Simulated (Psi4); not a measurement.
NO2, charge -1, singlet, geometry from GFN2-xTB (a state made from the parent by changing its charge) (a gas-phase anion, which may not be bound at this level), atoms displaced at random by about 0.1 Å a coordinate; B3LYP/STO-3G in Psi4.

The Psi4 input:
```
memory 2 GB

molecule {
-1 1
O     1.09123314   -0.17224967   -0.06173669
N     0.12895534    0.51895611   -0.00201579
O    -1.00853066   -0.18318780   -0.10949194
}

set {
  basis sto-3g
  hess_update none
}

optimize('b3lyp')
print_variables()
```

The log (banner, timings and long lists left out):

```
gradient() will perform analytic gradient computation.

   => Loading Basis Set <=

    Name: STO-3G
    Role: ORBITAL
    Keyword: BASIS

         ---------------------------------------------------------
                                   SCF
               by Justin Turney, Rob Parrish, Andy Simmonett
                          and Daniel G. A. Smith
                              RKS Reference
         ---------------------------------------------------------

  ==> Geometry <==

    Molecular point group: cs
    Full point group: Cs

    Geometry (in Angstrom), charge = -1, multiplicity = 1:

       Center              X                  Y                   Z               Mass
    ------------   -----------------  -----------------  -----------------  -----------------
         O           -0.205419974480    -1.023456996988     0.000000000000    15.994914619570
         N            0.488038440061    -0.060946733210     0.000000000000    14.003074004430
         O           -0.221843224839     1.076814056764     0.000000000000    15.994914619570

  Running in cs symmetry.

  Rotational constants: A =      3.53233  B =      0.47650  C =      0.41987 [cm^-1]
  Rotational constants: A = 105896.68228  B =  14285.24456  C =  12587.25038 [MHz]
  Nuclear repulsion =   63.202283724640253

  Charge       = -1
  Multiplicity = 1
  Electrons    = 24
  Nalpha       = 12
  Nbeta        = 12

  ==> Algorithm <==

  SCF Algorithm Type is DF.
  DIIS enabled.
  MOM disabled.
  Fractional occupation disabled.
  Guess Type is SAD.
  Energy threshold   = 1.00e-08
  Density threshold  = 1.00e-08
  Integral threshold = 1.00e-12

  ==> Primary Basis <==

  Basis Set: STO-3G
    Blend: STO-3G
    Number of shells: 9
    Number of basis functions: 15
    Number of Cartesian functions: 15
    Spherical Harmonics?: true
    Max angular momentum: 1

  ==> DFT Potential <==

   => LibXC <=

    Version 7.1.2
    S. Lehtola, C. Steigemann, M. J. T. Oliveira, and M. A. L. Marques,  SoftwareX 7, 1–5 (2018) (10.1016/j.softx.2017.11.002)

   => Composite Functional: B3LYP <=

    B3LYP Hyb-GGA Exchange-Correlation Functional

    P. J. Stephens, F. J. Devlin, C. F. Chabalowski, and M. J. Frisch,  J. Phys. Chem. 98, 11623 (1994) (10.1021/j100096a001)

    Deriv               =              1
    GGA                 =           TRUE
    Meta                =          FALSE

    Exchange Hybrid     =           TRUE
    MP2 Hybrid          =          FALSE

   => Exchange Functionals <=

    0.0800   Slater exchange
    0.7200         Becke 88

   => Exact (HF) Exchange <=

    0.2000               HF

   => Correlation Functionals <=

    0.1900   Vosko, Wilk & Nusair (VWN5_RPA)
    0.8100   Lee, Yang & Parr

   => LibXC Density Thresholds  <==

    XC_HYB_GGA_XC_B3LYP:  1.00E-15

   => Molecular Quadrature <=

    Radial Scheme          =       TREUTLER
    Pruning Scheme         =           NONE
    Nuclear Scheme         =       TREUTLER

    Blocking Scheme        =         OCTREE
    BS radius alpha        =              1
    Pruning alpha          =              1
    Radial Points          =             75
    Spherical Points       =            302
    Total Points           =          61870
    Total Blocks           =            532
    Max Points             =            256
    Max Functions          =             15
    Weights Tolerance      =       1.00E-15

   => Loading Basis Set <=

    Name: (STO-3G AUX)
    Role: JKFIT
    Keyword: DF_BASIS_SCF

  ==> Integral Setup <==

  SCF_SUBTYPE=INCORE selected. In-core MEM_DF algorithm will be used.
  Using in-core AOs.

  ==> MemDFJK: Density-Fitted J/K Matrices <==

    J tasked:                   Yes
    K tasked:                   Yes
    wK tasked:                   No
    Algorithm:                 Core
    Schwarz Cutoff:           1E-12
    Mask sparsity (%):       0.8889
    Fitting Condition:        1E-10

   => Auxiliary Basis Set <=

  Basis Set: (STO-3G AUX)
    Blend: DEF2-UNIVERSAL-JKFIT
    Number of shells: 75
    Number of basis functions: 231
    Number of Cartesian functions: 279
    Spherical Harmonics?: true
    Max angular momentum: 4

  Minimum eigenvalue in the overlap matrix is 2.6972523266E-01.
  Reciprocal condition number of the overlap matrix is 1.4589072633E-01.
    Using symmetric orthogonalization.

  ==> Pre-Iterations <==

  SCF Guess: Superposition of Atomic Densities via on-the-fly atomic UHF (no occupation information).

   -------------------------
    Irrep   Nso     Nmo
   -------------------------
     A'        12      12
     A"         3       3
   -------------------------
    Total      15      15
   -------------------------

  ==> Iterations <==

                           Total Energy        Delta E     RMS |[F,P]|

   @DF-RKS iter SAD:  -201.39193875753787   -2.01392e+02   0.00000e+00
   @DF-RKS iter   1:  -202.02662410361862   -6.34685e-01   3.05247e-02 ADIIS/DIIS
   @DF-RKS iter   2:  -201.45813745688884    5.68487e-01   8.00449e-02 ADIIS/DIIS
   @DF-RKS iter   3:  -202.08745412441007   -6.29317e-01   1.91880e-02 ADIIS/DIIS
   @DF-RKS iter   4:  -202.11681094851886   -2.93568e-02   4.77436e-03 ADIIS/DIIS
   @DF-RKS iter   5:  -202.11906066479622   -2.24972e-03   4.07327e-04 ADIIS/DIIS
   @DF-RKS iter   6:  -202.11907668837449   -1.60236e-05   3.15945e-05 DIIS
   @DF-RKS iter   7:  -202.11907678755651   -9.91820e-08   1.35928e-06 DIIS
   @DF-RKS iter   8:  -202.11907678772815   -1.71639e-10   2.51592e-07 DIIS
   @DF-RKS iter   9:  -202.11907678773403   -5.88329e-12   1.02876e-08 DIIS
   @DF-RKS iter  10:  -202.11907678773412   -8.52651e-14   1.06631e-09 DIIS
  Energy and wave function converged.

  ==> Post-Iterations <==

   Electrons on quadrature grid:
      Ntotal   =   23.9999970074 ; deviation = -2.993e-06

    Orbital Energies [Eh]
    ---------------------

    Doubly Occupied:

[...]
    Virtual:

[...]
    Final Occupation by Irrep:
             Ap   App
    DOCC [    10,    2 ]
[...]
  @DF-RKS Final Energy:  -202.15850142635665
    Total Energy =                       -202.1585014263566507
  @DF-RKS Final Energy:  -202.15850186082770
    Total Energy =                       -202.1585018608276982
  @DF-RKS Final Energy:  -202.15850198195196
    Total Energy =                       -202.1585019819519573
  @DF-RKS Final Energy:  -202.15850277475570
    Total Energy =                       -202.1585027747557035
  @DF-RKS Final Energy:  -202.15850287817170
    Total Energy =                       -202.1585028781717028
  @DF-RKS Final Energy:  -202.15850273826078
    Total Energy =                       -202.1585027382607791
  @DF-RKS Final Energy:  -202.15850301179873
    Total Energy =                       -202.1585030117987287
[...]
         O           -0.217926946567     1.130996456612     0.000000000000    15.994914619570

  Nuclear repulsion =   58.784391182278725

  ==> Basis Set <==

  Basis Set: STO-3G
    Blend: STO-3G
    Number of shells: 9
    Number of basis functions: 15
    Number of Cartesian functions: 15
    Spherical Harmonics?: true
    Max angular momentum: 1

  ==> DFJKGrad: Density-Fitted SCF Gradients <==

    Gradient:                    1
    J tasked:                  Yes
    K tasked:                  Yes
    wK tasked:                  No
    Integrals threads:           1
    Schwarz Cutoff:          1E-12
    Fitting Condition:       1E-10

   => Auxiliary Basis Set <=

  Basis Set: (STO-3G AUX)
    Blend: DEF2-UNIVERSAL-JKFIT
    Number of shells: 75
    Number of basis functions: 231
    Number of Cartesian functions: 279
    Spherical Harmonics?: true
    Max angular momentum: 4

  ==> DFT Potential <==

   => LibXC <=

    Version 7.1.2
    S. Lehtola, C. Steigemann, M. J. T. Oliveira, and M. A. L. Marques,  SoftwareX 7, 1–5 (2018) (10.1016/j.softx.2017.11.002)

   => Composite Functional: B3LYP <=

    B3LYP Hyb-GGA Exchange-Correlation Functional

    P. J. Stephens, F. J. Devlin, C. F. Chabalowski, and M. J. Frisch,  J. Phys. Chem. 98, 11623 (1994) (10.1021/j100096a001)

    Deriv               =              1
    GGA                 =           TRUE
    Meta                =          FALSE

    Exchange Hybrid     =           TRUE
    MP2 Hybrid          =          FALSE

   => Exchange Functionals <=

    0.0800   Slater exchange
    0.7200         Becke 88

   => Exact (HF) Exchange <=

    0.2000               HF

   => Correlation Functionals <=

    0.1900   Vosko, Wilk & Nusair (VWN5_RPA)
    0.8100   Lee, Yang & Parr

   => LibXC Density Thresholds  <==

    XC_HYB_GGA_XC_B3LYP:  1.00E-15

   => Molecular Quadrature <=

    Radial Scheme          =       TREUTLER
    Pruning Scheme         =           NONE
    Nuclear Scheme         =       TREUTLER

    Blocking Scheme        =         OCTREE
    BS radius alpha        =              1
    Pruning alpha          =              1
    Radial Points          =             75
    Spherical Points       =            302
    Total Points           =          61933
    Total Blocks           =            539
    Max Points             =            255
    Max Functions          =             14
    Weights Tolerance      =       1.00E-15

  -Total Gradient:
     Atom            X                  Y                   Z
    ------   -----------------  -----------------  -----------------
       1        0.000021272830    -0.000016023387     0.000000000000
       2       -0.000022417317    -0.000029637613     0.000000000000
       3        0.000002113082     0.000045648440     0.000000000000

    			-----------------------------------------

    			 OPTKING 3.0: for geometry optimizations

    			     By R.A. King, Bethel University

    			        with contributions from

    			    A.V. Copan, J. Cayton, A. Heide

    			-----------------------------------------

	                            ===> Fragment 1 <==

	 Z (Atomic Numbers)          Masses                          Geom
	       8.000000            15.994915         -0.44698238 -2.13016830  0.00000000
	       7.000000            14.003074          0.98096365 -0.00811593  0.00000000
	       8.000000            15.994915         -0.41182224  2.13727355  0.00000000

	 - Coordinate -           - BOHR/RAD -       - ANG/DEG -
	 R(1,2)           =         2.557760           1.353508
	 R(2,3)           =         2.557841           1.353551
	 B(1,2,3)         =         1.973469         113.071459

	        --- Internal Coordinate Step in ANG or DEG, aJ/ANG or AJ/DEG ---
	-------------------------------------------------------------------------------
	           Coordinate      Previous         Force          Change          New
	           ----------      --------        ------          ------        ------
	               R(1,2)       1.35351       -0.00001       -0.00000       1.35351
	               R(2,3)       1.35355       -0.00031       -0.00003       1.35352
	             B(1,2,3)     113.07146       -0.00001       -0.01544     113.05602
	-------------------------------------------------------------------------------

	                                 ==> Convergence Check <==

	Measures of convergence in internal coordinates in au.

	Criteria marked as inactive (o), active & met (*), and active & unmet ( ).

	----------------------------------------------------------------------------------------------
	   Step    Total Energy     Delta E     Max Force     RMS Force      Max Disp      RMS Disp
	----------------------------------------------------------------------------------------------
	  Convergence Criteria     1.00e-06 *    3.00e-04 *             o    1.20e-03 *             o
	----------------------------------------------------------------------------------------------
	    15    -202.15850301   -2.74e-07 *    6.74e-05 *    4.45e-05 o    2.70e-04 *    1.60e-04 o  ~
	----------------------------------------------------------------------------------------------

Next Geometry in Ang
	Fragment 1 (Ang)

	    O  -0.2365833578  -1.1271266537   0.0000000000
	    N   0.5191986283  -0.0042837170   0.0000000000
	    O  -0.2179714961   1.1308755454   0.0000000000

    Final optimized geometry and variables:
    Molecular point group: cs
    Full point group: Cs

    Geometry (in Angstrom), charge = -1, multiplicity = 1:

    O           -0.236532888394    -1.127236518241     0.000000000000
    N            0.519103609388    -0.004294763650     0.000000000000
    O           -0.217926946567     1.130996456612     0.000000000000

  Variable Map:
  ----------------------------------------------------------------------------
[...]
  Array Variable Map:
  ----------------------------------------------------------------------------
[...]
Optimizer: Optimization complete!
```
